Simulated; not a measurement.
Steps of a relaxation of `CC(C)CSCC(C)C` with RKS PBE0-D4/def2-TZVP.

```sh
$ dft run in.yaml --threads 5 --pin off --events-out ev --progress --plain --max-ram 66560MiB --backend cuda --devices 0, --max-vram 37GiB
```

```yaml
crystal:
  periodic: [false, false, false]
  atoms:
    - {symbol: C, position_ang: [-1.697500, -2.412753, -1.007610]}
    - {symbol: C, position_ang: [-0.379516, -1.695258, -0.686030]}
    - {symbol: C, position_ang: [0.799803, -2.672419, -0.651247]}
    - {symbol: C, position_ang: [-0.144509, -0.559774, -1.699458]}
    - {symbol: S, position_ang: [1.319574, 0.504570, -1.403686]}
    - {symbol: C, position_ang: [0.580476, 1.886944, -0.458735]}
    - {symbol: C, position_ang: [0.107602, 1.598908, 0.977289]}
    - {symbol: C, position_ang: [1.231594, 1.050469, 1.860098]}
    - {symbol: C, position_ang: [-0.513052, 2.869212, 1.575619]}
    - {symbol: H, position_ang: [-2.560497, -1.714945, -0.990838]}
    - {symbol: H, position_ang: [-1.902382, -3.221933, -0.277199]}
    - {symbol: H, position_ang: [-1.660946, -2.876799, -2.016824]}
    - {symbol: H, position_ang: [-0.473836, -1.233885, 0.322347]}
    - {symbol: H, position_ang: [1.748060, -2.138861, -0.437468]}
    - {symbol: H, position_ang: [0.913060, -3.189383, -1.628898]}
    - {symbol: H, position_ang: [0.656216, -3.450289, 0.125946]}
    - {symbol: H, position_ang: [0.004805, -0.994536, -2.712257]}
    - {symbol: H, position_ang: [-1.034266, 0.102476, -1.768925]}
    - {symbol: H, position_ang: [-0.252121, 2.311078, -1.061598]}
    - {symbol: H, position_ang: [1.384250, 2.655952, -0.443306]}
    - {symbol: H, position_ang: [-0.695371, 0.829185, 0.915895]}
    - {symbol: H, position_ang: [0.857352, 0.787622, 2.870394]}
    - {symbol: H, position_ang: [2.037662, 1.805512, 1.985175]}
    - {symbol: H, position_ang: [1.687617, 0.147647, 1.406825]}
    - {symbol: H, position_ang: [-1.348280, 3.251767, 0.953042]}
    - {symbol: H, position_ang: [0.243436, 3.679115, 1.657150]}
    - {symbol: H, position_ang: [-0.909221, 2.680379, 2.594281]}
basis:
  gaussian: {orbitals: def2-TZVP}
hamiltonian: {xc: pbe0, dispersion: d4}
relax: {f_tol: 0.005, max_steps: 150}
```

Positions (Å) and forces (eV/Å) along the path, 5 of 10 steps:

```xyz
27
step=1 energy=-19415.3923 eV
C    -1.698   -2.413   -1.008   -0.170   -0.116   -0.087
C    -0.380   -1.695   -0.686    0.001    0.159    0.233
C     0.800   -2.672   -0.651    0.156   -0.111   -0.036
C    -0.145   -0.560   -1.699   -0.066    0.044   -0.260
S     1.320    0.505   -1.404   -0.654    0.081    0.216
C     0.580    1.887   -0.459    0.078    0.227   -0.155
C     0.108    1.599    0.977   -0.193   -0.211   -0.072
C     1.232    1.050    1.860    0.181   -0.044    0.085
C    -0.513    2.869    1.576   -0.044    0.203    0.089
H    -2.560   -1.715   -0.991    0.431   -0.316   -0.001
H    -1.902   -3.222   -0.277    0.119    0.392   -0.338
H    -1.661   -2.877   -2.017    0.001    0.227    0.479
H    -0.474   -1.234    0.322    0.053   -0.240   -0.482
H     1.748   -2.139   -0.437   -0.470   -0.264   -0.098
H     0.913   -3.189   -1.629   -0.069    0.253    0.456
H     0.656   -3.450    0.126    0.045    0.384   -0.369
H     0.005   -0.995   -2.712   -0.057    0.199    0.503
H    -1.034    0.102   -1.769    0.453   -0.316    0.066
H    -0.252    2.311   -1.062    0.413   -0.242    0.305
H     1.384    2.656   -0.443   -0.379   -0.376    0.012
H    -0.695    0.829    0.916    0.388    0.376    0.040
H     0.857    0.788    2.870    0.157    0.134   -0.493
H     2.038    1.806    1.985   -0.392   -0.344   -0.067
H     1.688    0.148    1.407   -0.236    0.438    0.231
H    -1.348    3.252    0.953    0.404   -0.205    0.281
H     0.243    3.679    1.657   -0.346   -0.396   -0.047
H    -0.909    2.680    2.594    0.198    0.066   -0.491
27
step=4 energy=-19415.5075 eV
C    -1.678   -2.385   -0.988    0.001    0.000    0.007
C    -0.365   -1.682   -0.673   -0.008   -0.010   -0.006
C     0.795   -2.665   -0.669   -0.003    0.003   -0.001
C    -0.140   -0.554   -1.675    0.022    0.027    0.014
S     1.301    0.502   -1.384    0.013   -0.003   -0.004
C     0.578    1.870   -0.454    0.001   -0.033   -0.017
C     0.099    1.582    0.965   -0.001    0.015    0.004
C     1.211    1.050    1.851   -0.005    0.001   -0.002
C    -0.513    2.848    1.552   -0.003   -0.005    0.005
H    -2.523   -1.693   -0.955   -0.004    0.004    0.001
H    -1.874   -3.189   -0.274   -0.002   -0.005    0.003
H    -1.650   -2.830   -1.987   -0.001   -0.001   -0.003
H    -0.441   -1.241    0.327    0.003    0.002    0.003
H     1.738   -2.158   -0.455    0.007    0.002    0.001
H     0.888   -3.155   -1.644    0.000   -0.001   -0.005
H     0.646   -3.444    0.082    0.000   -0.005    0.002
H     0.001   -0.981   -2.673   -0.001   -0.002   -0.004
H    -1.017    0.097   -1.732   -0.013   -0.001   -0.004
H    -0.237    2.291   -1.050   -0.007    0.012    0.001
H     1.373    2.624   -0.427    0.002    0.001    0.001
H    -0.692    0.826    0.907   -0.002   -0.003   -0.002
H     0.836    0.814    2.850   -0.002    0.000    0.005
H     2.005    1.796    1.961    0.004    0.002    0.000
H     1.658    0.149    1.428    0.003   -0.005   -0.001
H    -1.333    3.222    0.934   -0.004    0.002   -0.004
H     0.238    3.641    1.628    0.003    0.003    0.000
H    -0.904    2.665    2.556   -0.003    0.002    0.006
27
step=5 energy=-19415.5078 eV
C    -1.679   -2.382   -0.980    0.000    0.000    0.001
C    -0.360   -1.686   -0.672    0.005    0.003   -0.001
C     0.796   -2.671   -0.682   -0.002    0.003   -0.001
C    -0.137   -0.553   -1.671    0.000    0.001   -0.002
S     1.306    0.498   -1.378   -0.002    0.004   -0.003
C     0.583    1.868   -0.453    0.001   -0.002   -0.001
C     0.097    1.584    0.965    0.003   -0.005   -0.003
C     1.206    1.053    1.856   -0.002    0.000    0.002
C    -0.518    2.850    1.548   -0.001    0.000    0.000
H    -2.521   -1.686   -0.939    0.000    0.000    0.003
H    -1.873   -3.189   -0.268    0.001    0.000    0.001
H    -1.658   -2.823   -1.982   -0.002    0.001    0.001
H    -0.427   -1.247    0.330   -0.001   -0.005    0.002
H     1.743   -2.167   -0.477    0.000   -0.002    0.006
H     0.878   -3.160   -1.658   -0.003   -0.002   -0.005
H     0.654   -3.451    0.070    0.001    0.001   -0.002
H     0.000   -0.977   -2.671    0.000   -0.002   -0.001
H    -1.015    0.098   -1.724    0.002   -0.001    0.003
H    -0.229    2.293   -1.052    0.000   -0.001    0.001
H     1.379    2.620   -0.423    0.002    0.002    0.001
H    -0.694    0.826    0.904    0.000    0.001    0.001
H     0.829    0.820    2.854   -0.002    0.001   -0.002
H     2.001    1.798    1.965    0.001    0.001    0.000
H     1.654    0.150    1.435    0.000   -0.002    0.002
H    -1.336    3.223    0.926    0.000    0.001    0.000
H     0.232    3.644    1.625   -0.001    0.001    0.000
H    -0.912    2.669    2.551   -0.001    0.000   -0.001
27
step=6 energy=-19415.5080 eV
C    -1.678   -2.377   -0.966   -0.004    0.001   -0.005
C    -0.352   -1.689   -0.670    0.011    0.009    0.002
C     0.799   -2.681   -0.699    0.002    0.005   -0.007
C    -0.133   -0.552   -1.665   -0.020   -0.019   -0.009
S     1.312    0.495   -1.375    0.004    0.000   -0.001
C     0.590    1.868   -0.452   -0.006    0.021    0.013
C     0.094    1.585    0.963    0.004   -0.010   -0.008
C     1.198    1.055    1.862    0.003    0.000    0.000
C    -0.525    2.851    1.540   -0.001    0.004   -0.001
H    -2.516   -1.676   -0.910    0.005   -0.004    0.002
H    -1.868   -3.187   -0.258    0.002    0.003   -0.001
H    -1.673   -2.811   -1.971   -0.002    0.003    0.007
H    -0.404   -1.256    0.335   -0.002   -0.006   -0.005
H     1.751   -2.184   -0.502   -0.005   -0.004    0.004
H     0.867   -3.164   -1.680   -0.002    0.002    0.004
H     0.661   -3.465    0.049   -0.001    0.003   -0.003
H    -0.003   -0.972   -2.668    0.002    0.001    0.004
H    -1.011    0.100   -1.710    0.009    0.000    0.005
H    -0.216    2.297   -1.055    0.004   -0.008    0.001
H     1.390    2.616   -0.417    0.000   -0.002    0.000
H    -0.696    0.827    0.897    0.002    0.002    0.001
H     0.814    0.826    2.859   -0.002    0.000   -0.005
H     1.993    1.800    1.973   -0.002   -0.001    0.001
H     1.647    0.151    1.447   -0.001    0.001    0.002
H    -1.339    3.223    0.912    0.002    0.000    0.002
H     0.224    3.646    1.620   -0.002   -0.001    0.000
H    -0.925    2.672    2.540    0.001   -0.001   -0.004
27
step=10 energy=-19415.5084 eV
C    -1.674   -2.366   -0.932    0.000    0.001   -0.001
C    -0.335   -1.693   -0.663   -0.001   -0.002    0.001
C     0.806   -2.693   -0.731   -0.001    0.000    0.000
C    -0.130   -0.548   -1.652    0.002    0.003    0.000
S     1.324    0.491   -1.372   -0.001    0.000    0.001
C     0.608    1.872   -0.454    0.001   -0.002   -0.001
C     0.088    1.587    0.951    0.000    0.001    0.001
C     1.174    1.050    1.868    0.000    0.000    0.000
C    -0.536    2.853    1.522    0.000    0.000    0.000
H    -2.504   -1.661   -0.842    0.001   -0.001    0.000
H    -1.850   -3.185   -0.230    0.000    0.000    0.000
H    -1.701   -2.786   -1.943    0.000    0.000    0.001
H    -0.358   -1.269    0.347    0.000    0.000   -0.001
H     1.767   -2.207   -0.545    0.000    0.000    0.000
H     0.850   -3.162   -1.719    0.000    0.000    0.001
H     0.677   -3.487    0.009    0.000    0.000    0.000
H    -0.019   -0.959   -2.661   -0.001    0.000    0.000
H    -1.005    0.109   -1.675    0.000   -0.001    0.000
H    -0.184    2.313   -1.067    0.000    0.001    0.001
H     1.417    2.609   -0.405    0.000    0.000    0.000
H    -0.703    0.832    0.870    0.000    0.000    0.000
H     0.771    0.814    2.855    0.000    0.000   -0.001
H     1.967    1.794    2.000   -0.001    0.000    0.000
H     1.631    0.148    1.456    0.000    0.000    0.000
H    -1.340    3.228    0.882    0.000    0.000    0.000
H     0.213    3.646    1.617    0.000    0.000    0.000
H    -0.954    2.671    2.515    0.000    0.000    0.000
```

Run time 32 s (5 threads of an AMD EPYC 7R13 on a shared host and a share of an NVIDIA H100 80 GB); peak host memory 1 GiB.
